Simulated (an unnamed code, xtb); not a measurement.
## CH7BGeSi: which of two structures lies lower

Structure X: a singlet given by its coordinates. Structure Y: a singlet given by its coordinates. Both are isolated molecules in the gas phase, relaxed with B3LYP-D3(BJ)/def2-SVP.

X (Å):

```xyz
11

C     0.2224    1.7093   -1.3253
B    -1.0167    2.3012   -0.6845
Ge   -0.7891   -0.1907   -1.8217
Si    1.3268    0.5919   -0.3755
H    -1.6785    3.1454   -1.2432
H    -1.3981    1.8873    0.3898
H     2.6716    0.3099   -0.9342
H     0.5054   -0.7844   -0.5507
H     0.6306    2.1384   -2.2477
H     1.3219    0.7003    1.1046
H     0.3516   -0.4354   -2.9192
```

Close contacts (Å): C1–B2 1.52, C1–Ge3 2.21, C1–Si4 1.84, Ge3–Si4 2.68, C1–H9 1.10, B2–H5 1.21, B2–H6 1.21, Ge3–H8 1.91, Ge3–H11 1.60, Si4–H7 1.48, Si4–H8 1.61, Si4–H10 1.48.

Y (Å):

```xyz
11

C    -1.1816    0.7919   -0.0576
B     0.0293    0.9887   -1.0067
Ge    0.4330    0.2997   -2.9052
Si   -0.9152   -0.8692    0.8417
H     0.4426   -0.9407    1.4519
H    -1.9334   -1.0127    1.9236
H    -1.0722   -1.9938   -0.1240
H    -1.2662    1.5591    0.7308
H    -2.1545    0.6784   -0.5643
H     1.0038    1.5918   -0.5828
H     1.0643   -0.9684   -2.1394
```

Close contacts (Å): C1–B2 1.55, C1–Si4 1.91, B2–Ge3 2.06, C1–H8 1.10, C1–H9 1.10, B2–H10 1.22, Ge3–H11 1.61, Si4–H5 1.49, Si4–H6 1.49, Si4–H7 1.49.

Task: Which of the two would you expect CCSD(T)/def2-SVP + ΔMP2/def2-TZVPP electronic energies to favour?

Result: Structure X; the calculation gives E(Y) − E(X) = +44.5 kJ/mol.

How the difference moves with the method:

```csv
level,geometry,E(Y) − E(X) (kJ/mol),departure from the last row (kJ/mol),"job, with rough time for the two"
B3LYP-D3(BJ)/def2-SVP,B3LYP-D3(BJ)/def2-SVP,+30.8,−13.7,"optimisation, 1.7 min"
HF/def2-SVP,B3LYP-D3(BJ)/def2-SVP,−2.4,−46.9,part of the CCSD(T) run
MP2/def2-SVP,B3LYP-D3(BJ)/def2-SVP,+35.9,−8.6,part of the CCSD(T) run
CCSD(T)/def2-SVP,B3LYP-D3(BJ)/def2-SVP,+26.0,−18.5,single point
CCSD(T)/def2-SVP + ΔMP2/def2-TZVPP,B3LYP-D3(BJ)/def2-SVP,+44.5,,"single point, 24 s"
```

HF/def2-SVP puts the two in the other order. The largest departure from CCSD(T)/def2-SVP + ΔMP2/def2-TZVPP is that of HF/def2-SVP, 46.9 kJ/mol. Levels run at GFN2-xTB geometries aren't shown. The last row adds to CCSD(T) the change of the MP2 difference between the two basis sets, here +18.5 kJ/mol, a large step that makes the value less sure.

With harmonic frequencies from B3LYP-D3(BJ)/def2-SVP (ideal gas, rigid rotor, one conformer each, 298.15 K, 1 atm): on the last row, ΔE + ΔZPE = +44.5 kJ/mol. A mode under 50 cm⁻¹ makes harmonic enthalpies and free energies unreliable, so none is given.

The correlated steps freeze 16 core orbitals; the filled d shell of Ge is correlated, in a basis made for valence electrons. Codes used: unnamed code; the last row on 2 threads of Intel(R) Xeon(R) 6975P-C (Granite Rapids) on a shared host.
